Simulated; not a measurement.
Question: All-electron atom: the nobelium ion No60+ in [Kr] 4d5 5s1 (not the ground configuration). Calculated with a radial shooting solver on a logarithmic mesh with Libxc functionals: Dirac Kohn-Sham, PBEsol, spin-unpolarised, spherical densities, point nucleus; open shells fill j = l - 1/2 first. Some entries of the table are withheld. Estimate them.

orbital,occ.,eigenvalue (hartree),<r> (bohr)
1s1/2,2,-5637.487,0.01158
2s1/2,2,-1198.639,0.04769
2p1/2,2,-1162.974,0.03802
2p3/2,4,-924.0854,0.04971
3s1/2,2,-402.2038,0.1239
3p1/2,2,-386.5937,(1)
3p3/2,4,-328.6466,(2)
3d3/2,4,-305.9990,0.1161
3d5/2,6,-294.9783,0.1218
4s1/2,2,-185.0340,0.2514
4p1/2,2,-178.0119,0.2464
4p3/2,4,-158.7835,0.2762
4d3/2,4,-148.6183,0.2631
4d5/2,1,-144.9256,0.2709
5s1/2,1,-105.2816,0.4332
5p1/2,0,-101.8713,(3)
5p3/2,0,-93.52413,(4)
6s1/2,0,-68.12149,0.6649

Answer: 
(1) 3p1/2 <r> (bohr): 0.1157
(2) 3p3/2 <r> (bohr): 0.1356
(3) 5p1/2 <r> (bohr): 0.4323
(4) 5p3/2 <r> (bohr): 0.4717

Cost: the calculation behind this took 0.14 s on one thread (processor not recorded).
